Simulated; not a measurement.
Reactions of `C[Si](C)(C)[GaH2]`.

Calculated with an electronic-structure code (gas phase, PBE0-D4/def2-TZVP geometries, no zero-point term in ΔE). CCSD(T)/CBS adds triple-zeta CCSD(T) − MP2 to the extrapolated MP2 energy (def2 sets, frozen cores). This one scheme is used for every species. Double bonds are as drawn, so ΔE can hold a change between cis and trans. DFT in def2-TZVPP. For Ga outer-core shells are correlated without core-valence functions, which leaves a few kJ/mol of doubt a bond. Scalar relativity is left out up to krypton. Each species was taken in one conformer, which may not be the lowest. Close contacts that the SMILES don't draw, and that count in the energies: Ga···N 2.25 Å in `F[SiH2]/N=[CH]/[GaH2]`.

```csv
reaction,PBE-D4 (kJ/mol),CCSD(T)/CBS(def2) (kJ/mol)
`C[Si](C)(C)[GaH2]` + `C=C(C)O` → `C/C(O)=[CH]/[GaH2]` + `C[SiH](C)C`,-9,-17
`C[Si](C)(C)[GaH2]` + `C=N[SiH2]F` → `F[SiH2]/N=[CH]/[GaH2]` + `C[SiH](C)C`,25,15
`C[Si](C)(C)[GaH2]` + `CCN` → `CC[NH][GaH2]` + `C[SiH](C)C`,-43,-57
`C[Si](C)(C)[GaH2]` + `OBF` → `C[Si](C)(C)OBF` + `[GaH3]`,-81,-101
`C[Si](C)(C)[GaH2]` + `B1CN1` → `[GaH2][N]1BC1` + `C[SiH](C)C`,-49,-67
```

Largest T1 diagnostic: 0.015, for `F[SiH2]/N=[CH]/[GaH2]`.

Wall times of runs on species here: PBE0-D4/def2-TZVP vibrational analysis (9 runs), 14 s to 5.7 min each. They ran on 2 to 4 threads of various Arm Neoverse and Intel Xeon processors (where recorded). Some shared hosts; development build.
